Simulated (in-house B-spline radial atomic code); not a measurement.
# Ionising Ac⁵⁺ with different functionals

Computed with a radial B-spline atomic code at the basis-set limit: scalar-relativistic (spin-free X2C) Hamiltonian, Fermi nucleus of rms radius 5.66974 fm, spin-polarised at highest spin, spherical fractional occupations for the functionals, and exact exchange of hybrids averaged over the configuration. The ionisation energy is the difference of two self-consistent energies, [Xe] 4f14 5d10 6s2 6p4 → [Xe] 4f14 5d10 6s2 6p3, without Breit or QED terms; ε is the level of the shell that loses the electron (its least bound occupied spin orbital). There is no spin-orbit coupling in this Hamiltonian.

```csv
method,rung,ΔSCF (eV),-ε(6p) (eV)
PBE0,global hybrid,68.94,64.80
B3LYP,global hybrid,69.22,64.66
TPSSh,global hybrid,68.79,63.83
M06-2X,global hybrid,68.63,66.01
BHandHLYP,global hybrid,68.99,66.22
r2SCAN0,global hybrid,68.56,64.69
B97-1,global hybrid,69.15,64.55
HSE06,range-separated hybrid,68.99,64.41
wB97X,range-separated hybrid,69.31,67.51
CAM-B3LYP,range-separated hybrid,69.29,66.49
LC-wPBE,range-separated hybrid,69.08,67.92
```

Task: Among the functionals, which spreads more, the ΔSCF values or the orbital energies?

Result: The orbital energies: ΔSCF values span about 0.75 eV and the orbital energies 4.09 eV; here energy differences depend much less on the functional than eigenvalues do.

Task: How do they compare with the NIST value?

Result: NIST lists 67 eV ± 2 (tabulated theory, ground level to ground level). Errors run from +1.56 to +2.31 eV; all lie within about twice that uncertainty, so the table can't rank the methods.

Timing: 11 timed runs behind this needed 0.69 to 6.2 s of wall time each (median 1 s), on one thread (processor not recorded).
